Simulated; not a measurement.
Program: an electronic-structure code.

Input:

```yaml
crystal:
  periodic: [false, false, false]
  atoms:
    - { symbol: Si, position_ang: [-1.054428, -0.983188, 1.125137] }
    - { symbol: Br, position_ang: [-0.591781, -2.875895, -0.020564] }
    - { symbol: H, position_ang: [-1.909823, -1.358367, 2.294159] }
    - { symbol: H, position_ang: [-1.844681, -0.089442, 0.223567] }
    - { symbol: Si, position_ang: [0.963498, 0.001819, 1.809517] }
    - { symbol: H, position_ang: [0.333795, -0.106401, -2.043287] }
    - { symbol: C, position_ang: [0.050324, 0.930886, -2.261785] }
    - { symbol: H, position_ang: [1.629687, -0.869913, 2.82817] }
    - { symbol: H, position_ang: [1.870364, 0.175304, 0.632439] }
    - { symbol: H, position_ang: [0.684154, 1.343049, 2.420374] }
    - { symbol: H, position_ang: [0.621044, 1.288891, -3.127811] }
    - { symbol: H, position_ang: [0.270964, 1.566541, -1.394104] }
    - { symbol: H, position_ang: [-1.023119, 0.976916, -2.485711] }
basis:
  gaussian: { orbitals: def2-mTZVP }
hamiltonian:
  xc: pbe
  dispersion: d4
neb:
  order_check: false
  images: 5
  f_tol: 0.03
  max_iterations: 8
  final_atoms:
    - { symbol: Si, position_ang: [-0.85594321, 0.25844288, 0.29643503] }
    - { symbol: Br, position_ang: [0.7638248, -3.04131028, -1.59919838] }
    - { symbol: H, position_ang: [-1.32029578, -1.17264819, 0.12949678] }
    - { symbol: H, position_ang: [-1.99151762, 0.98199023, 0.95934912] }
    - { symbol: Si, position_ang: [1.02633468, 0.23135541, 1.70379723] }
    - { symbol: H, position_ang: [-0.26859336, -2.35088853, -0.84297274] }
    - { symbol: C, position_ang: [-0.48208375, 0.98714555, -1.40721719] }
    - { symbol: H, position_ang: [0.72461449, -0.49152656, 2.98194812] }
    - { symbol: H, position_ang: [2.17494498, -0.45164831, 1.02591926] }
    - { symbol: H, position_ang: [1.4396014, 1.63348047, 2.04012857] }
    - { symbol: H, position_ang: [0.30116312, 0.40831363, -1.91759774] }
    - { symbol: H, position_ang: [-0.13423452, 2.02676624, -1.32511809] }
  initial_path: idpp
```

Run as:

```bash
$ dft run input.yaml --threads 4 --pin off --max-ram 5120MiB --backend cpu --events-out ev --progress --plain --runs-dir out
```

Q: What happens when this is run?

A: The program refused the input.

```
Error: invalid value for `neb.final_atoms`: lists 12 atoms but crystal.atoms has 13 — the final endpoint must contain the same atoms in the same order
```

Time and hardware: the PBE-D4/def2-mTZVP path search behind this (13 atoms in its input) lasted 0.03 s of wall time on 4 threads of Arm Neoverse N1. The host was shared, so the time is rough. The program was a development build.
